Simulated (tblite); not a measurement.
C₄H₁₁BO₂Si.
SMILES with atom numbers: `[CH3:1][O:2][B:3]([O:4][CH3:5])[C@@H:6]1[CH2:7][SiH2:8]1` (hydrogens: H9, H10, H11 on C1; H12, H13, H14 on C5; H15 on C6; H16, H17 on C7; H18, H19 on Si8)

Computed with GFN2-xTB (tblite), gas phase: L-BFGS steps from a force-field or distance-geometry start until the largest atomic force falls under 0.01 eV/Å.

Step 12: E = -687.9330 eV
```
atom  x, y, z in Å  |  force x, y, z in eV/Å
C1      0.9469    2.6585    0.1762   -0.040   0.081  -0.068
O2     -0.0164    1.7229   -0.2554   -0.132  -0.198   0.163
B3      0.2386    0.3864   -0.2722    0.056  -0.104  -0.048
O4      1.5149    0.0143    0.0705    0.264   0.073  -0.140
C5      2.0389   -1.2744   -0.0491    0.075  -0.068   0.043
C6     -0.8375   -0.7107   -0.5495   -0.168  -0.014  -0.010
C7     -2.3467   -0.4586   -0.7127   -0.043   0.011   0.014
Si8    -1.9024   -1.1895    0.9638    0.246  -0.018   0.045
H9      1.0626    3.4121   -0.5997   -0.064   0.155  -0.103
H10     1.9201    2.2134    0.3678    0.017  -0.223  -0.014
H11     0.5963    3.1310    1.0935   -0.105   0.064   0.063
H12     1.9125   -1.6733   -1.0626    0.021   0.050   0.078
H13     3.1023   -1.2066    0.1858    0.067  -0.020  -0.067
H14     1.5781   -1.9660    0.6593   -0.163  -0.042   0.044
H15    -0.4975   -1.5370   -1.1733    0.052   0.062   0.196
H16    -2.8299   -1.1062   -1.4408    0.046   0.145   0.061
H17    -2.6583    0.5739   -0.8306    0.057  -0.126   0.140
H18    -2.0273   -2.6278    1.2557   -0.089   0.288  -0.143
H19    -1.8048   -0.3532    2.1657   -0.096  -0.117  -0.255
```

Step 13: E = -687.9506 eV
```
atom  x, y, z in Å  |  force x, y, z in eV/Å
C1      0.9396    2.6661    0.1794   -0.025   0.027  -0.061
O2     -0.0194    1.7116   -0.2234   -0.167  -0.131   0.089
B3      0.2418    0.3746   -0.2719    0.102   0.108  -0.009
O4      1.5265    0.0087    0.0422    0.218   0.098  -0.090
C5      2.0461   -1.2814   -0.0503    0.103  -0.116   0.024
C6     -0.8437   -0.7084   -0.5526    0.041  -0.029   0.062
C7     -2.3443   -0.4510   -0.7141   -0.144  -0.012   0.023
Si8    -1.9098   -1.1863    0.9588    0.263  -0.034   0.019
H9      1.0456    3.4140   -0.6091   -0.111   0.042  -0.026
H10     1.9167    2.2253    0.3631    0.031  -0.188   0.004
H11     0.5972    3.1493    1.0972   -0.083   0.023  -0.015
H12     1.9314   -1.6936   -1.0571   -0.013   0.009  -0.012
H13     3.1075   -1.2201    0.1901    0.107   0.018  -0.035
H14     1.5782   -1.9637    0.6614   -0.188  -0.039   0.065
H15    -0.5012   -1.5346   -1.1712    0.046  -0.005   0.137
H16    -2.8285   -1.0954   -1.4378   -0.020   0.055  -0.043
H17    -2.6583    0.5766   -0.8302    0.038   0.018   0.135
H18    -2.0235   -2.6163    1.2581   -0.116   0.143  -0.147
H19    -1.8115   -0.3662    2.1599   -0.082   0.013  -0.120
```

Step 14: E = -687.9611 eV
```
atom  x, y, z in Å  |  force x, y, z in eV/Å
C1      0.9353    2.6700    0.1799   -0.020  -0.034  -0.021
O2     -0.0232    1.7038   -0.2047   -0.131  -0.034   0.047
B3      0.2455    0.3690   -0.2720    0.120   0.176   0.013
O4      1.5365    0.0072    0.0253    0.152   0.075  -0.063
C5      2.0512   -1.2865   -0.0500    0.082  -0.097   0.011
C6     -0.8464   -0.7072   -0.5531    0.168  -0.002   0.084
C7     -2.3449   -0.4476   -0.7134   -0.125  -0.027   0.041
Si8    -1.9083   -1.1850    0.9561    0.216  -0.016  -0.021
H9      1.0351    3.4162   -0.6145   -0.130  -0.045   0.021
H10     1.9144    2.2274    0.3602   -0.016  -0.123  -0.003
H11     0.5958    3.1588    1.0985   -0.052  -0.010  -0.076
H12     1.9407   -1.7031   -1.0540   -0.024  -0.029  -0.055
H13     3.1121   -1.2269    0.1914    0.107   0.014  -0.004
H14     1.5746   -1.9630    0.6633   -0.157   0.001   0.047
H15    -0.5019   -1.5334   -1.1669    0.045  -0.060   0.082
H16    -2.8281   -1.0886   -1.4368   -0.061  -0.002  -0.101
H17    -2.6575    0.5778   -0.8269    0.018   0.108   0.128
H18    -2.0241   -2.6069    1.2561   -0.127  -0.002  -0.129
H19    -1.8165   -0.3729    2.1539   -0.065   0.109   0.000
```

Task: Estimate the geometry and energy of step 15. (The exact step hangs on the optimiser's Hessian estimate; all steps are aligned on step 14, rigid shifts and turns removed.)

Result: E = -687.9719 eV, largest force 0.235 eV/Å
```
atom  x, y, z in Å  |  force x, y, z in eV/Å
C1      0.9309    2.6718    0.1795   -0.024  -0.082   0.026
O2     -0.0293    1.6974   -0.1892   -0.049   0.058   0.011
B3      0.2514    0.3669   -0.2722    0.114   0.160   0.021
O4      1.5487    0.0080    0.0112    0.069   0.034  -0.041
C5      2.0564   -1.2919   -0.0491    0.037  -0.036  -0.011
C6     -0.8454   -0.7061   -0.5523    0.224   0.042   0.058
C7     -2.3465   -0.4453   -0.7119   -0.033  -0.031   0.048
Si8    -1.9011   -1.1839    0.9528    0.131   0.009  -0.019
H9      1.0252    3.4178   -0.6179   -0.136  -0.118   0.043
H10     1.9111    2.2242    0.3568   -0.080  -0.046  -0.012
H11     0.5926    3.1656    1.0978   -0.015  -0.038  -0.109
H12     1.9467   -1.7095   -1.0523   -0.023  -0.064  -0.059
H13     3.1180   -1.2324    0.1915    0.071  -0.013   0.025
H14     1.5677   -1.9618    0.6659   -0.090   0.062   0.002
H15    -0.5000   -1.5344   -1.1601    0.041  -0.090   0.030
H16    -2.8286   -1.0834   -1.4369   -0.075  -0.016  -0.123
H17    -2.6570    0.5804   -0.8188    0.012   0.131   0.111
H18    -2.0284   -2.5980    1.2505   -0.129  -0.145  -0.102
H19    -1.8224   -0.3761    2.1473   -0.048   0.182   0.103
```

The energy changes by -0.0107 eV. The first-order estimate −F·Δx gives -0.0147 eV and the mean of the old and new forces, exact on a quadratic surface, -0.0107 eV. The step makes an angle of 55° with the force vector and moves no atom by more than 0.019 Å.

The cost below is that of the whole relaxation. Hardware: Arm Neoverse N1, one thread, on a shared host. Cost: 1.9 s of wall time.
